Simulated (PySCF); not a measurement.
B2(mu-H)2(H)4 (B₂H₆), SMILES B.B (of the two monomers; the molecule is their bridged dimer), neutral, multiplicity 1. The structure is a stationary point at PBE0-D3(BJ)/def2-TZVP. The isomer is the one that the SMILES or the coordinates give; other isomers of the formula were not compared.

TDDFT-M06-2X/def2-TZVPD in PySCF puts the lowest singlet excitations at 6.74, 7.78, 8.41, 8.43, 9.21, 9.42 eV.

**Question.** What are the lowest excitation roots from ADC(2)/aug-cc-pVDZ in PySCF? (An estimate is asked for; the answer gives what the named calculation found.)

**Answer.** 7.38, 9.04, 9.07, 9.77, 9.80, 9.85 eV. S1 differs by 0.64 eV (second minus first; roots are paired by order, and the bases may differ).
